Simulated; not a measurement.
`C[SiH2][GaH][Br]` + HCl → `C[SiH2][GaH][Cl]` + HBr at 500 K and 1 bar (ligand exchange at a Ga–Br bond).

Computed with an electronic-structure code on PBE0-D4/def2-TZVP structures; ΔE is electronic, products minus reactants. CCSD(T)/CBS adds triple-zeta CCSD(T) − MP2 to the extrapolated MP2 energy (def2 sets, frozen cores). This one scheme is used for every species. For Br, Ga outer-core shells are correlated without core-valence functions, which leaves a few kJ/mol of doubt a bond. Scalar relativity is left out up to krypton. Each species was taken in one conformer, which may not be the lowest.

```
           species  CCSD(T)/CBS energy (Eh)  H − E (kJ/mol)  S (J/(mol·K))
`C[SiH2][GaH][Br]`              -4828.06334           211.5          461.9
               HCl               -460.38127            32.5          201.9
`C[SiH2][GaH][Cl]`              -2714.51932           211.7          449.0
               HBr              -2573.91920            30.5          213.7
```

H − E and S are ideal-gas, rigid-rotor, harmonic terms from PBE0-D4/def2-TZVP, for one conformer and one mirror image of each species. 1 Eh = 2625.50 kJ/mol, R = 8.31446 J/(mol·K).

Task: By hand: ΔE, ΔH, ΔS and ΔG.

Result: ΔE = (-2714.51932) + (-2573.91920) − (-4828.06334) − (-460.38127) = 0.00609 Eh = 16.0 kJ/mol. Δ(H − E) = 211.7 + 30.5 − 211.5 − 32.5 = -1.8, so ΔH = 14.2 kJ/mol. ΔS = 449.0 + 213.7 − 461.9 − 201.9 = -1.1 J/(mol·K). ΔG = 14.2 − 500 × (-1.1)/1000 = 14.8 kJ/mol.

Task: By hand: the equilibrium constant, and the temperature at which ΔG would vanish if ΔH and ΔS stayed fixed.

Result: log₁₀ K = −ΔG/(RT ln 10) = -1.5. ΔH and −TΔS have one sign here, so there is no such temperature. One of them is within its doubt of zero, so this could turn.

The number of gas molecules stays the same, so ΔS is small and ΔH decides. A doubt of 5 kJ/mol in ΔE shifts log₁₀ K by 0.5 here. Other conformers and mirror images would add mixing entropy, several J/(mol·K) or more a flexible species. Modes under 60 cm⁻¹, often nearly free rotors, make the harmonic entropy too high. These are equilibria of isolated gas molecules and say nothing of rates. Largest T1 diagnostic: 0.012 (customary marks: 0.02 for closed shells, 0.045 for open ones).

Wall times of runs on species here (2 to 10 atoms): PBE0-D4/def2-TZVP relaxation (4 runs), 0.65 s to 2.1 min each; PBE0-D4/def2-TZVP vibrational analysis (4 runs), 1.5 s to 4.2 min each. They ran on 2 to 4 threads of various AMD EPYC and Intel Xeon processors (where recorded). Some hosts were shared with other jobs. The program was a development build.
